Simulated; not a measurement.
Tc III, 41 electrons, occupied as [Ar] 3d10 4s1 4p6 4d5 5s1 (not the ground configuration). All-electron calculation, Dirac Kohn-Sham, PBE, spin-unpolarised, spherical densities, finite nucleus; open shells fill j = l - 1/2 first; Fermi nuclear charge, rms radius 4.4112 fm. Program: a radial shooting solver on a logarithmic mesh with Libxc functionals.

Spin-orbit splittings of the eigenvalues, e(l+1/2) - e(l-1/2), with zeta = 2 splitting/(2l+1) and mean radii in bohr:

shell  occ.  splitting (eV)  zeta (eV)  <r> j=l-1/2  <r> j=l+1/2
2p        6           118.3      78.85       0.1271       0.1318
3p        6           19.79      13.19       0.4089       0.4194
3d       10           3.806      1.522       0.3966       0.4001
4p        6           3.067      2.045        1.132        1.160
4d        5          0.3527     0.1411        1.514        1.527
5p        0          0.3620     0.2413        3.204        3.271
5d        0         0.03748    0.01499        4.791        4.813

Timing: the calculation behind this took 0.13 s (wall time) on one thread (processor not recorded).
